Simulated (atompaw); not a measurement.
## Ta (Z = 73): PAW (atompaw) pseudisation with PBE, scalar-relativistic reference atom.

```json
{"Element": "Ta (Z = 73)", "Generator": "atompaw 4.2.0.5", "Type": "PAW", "Functional": "PBE", "Relativity": "scalar-relativistic", "Frozen core": "[Xe] 4f14", "Valence charge": "5", "Reference configuration": "5d3 6s1 6p0 (charge +1)", "Partial waves": "6s (bound): rc 2.70 bohr; 6s channel at -0.5 Ry: rc 2.70 bohr; 6p (bound, empty): rc 3.00 bohr; 6p channel at -0.05 Ry: rc 3.00 bohr; 5d (bound): rc 3.00 bohr; 5d channel at 0.3 Ry: rc 3.00 bohr", "Local potential": "troulliermartins scheme with l = 3 at 0 Ry, radius 1.95 bohr", "Core correction": "smooth core density matched at 2.60 bohr", "Augmentation charge": "sinc compensation charge, radius 2.40 bohr; PAW radius 3.00 bohr; waves and projectors: custom rrkj gramschmidtortho"}
```

All-electron outer shells of the reference configuration (PBE, scalar-relativistic, ld1.x):

| shell | level (eV) | outermost node (bohr) | outermost maximum (bohr) |
| --- | --- | --- | --- |
| 4f | -31.91 | – | 0.44 |
| 6s | -11.62 | 1.32 | 2.68 |
| 5d | -10.49 | 0.65 | 1.56 |
| 6p | -6.61 | 1.58 | 3.48 |

Does this generation succeed?

No. atompaw 4.2.0.5 stopped with "atompaw: The overlap operator has at least one negative eigenvalue!": the overlap operator built from these waves and projectors is not positive definite.

Cost: the atompaw run behind this lasted 11 s of wall time on one thread (processor not recorded).
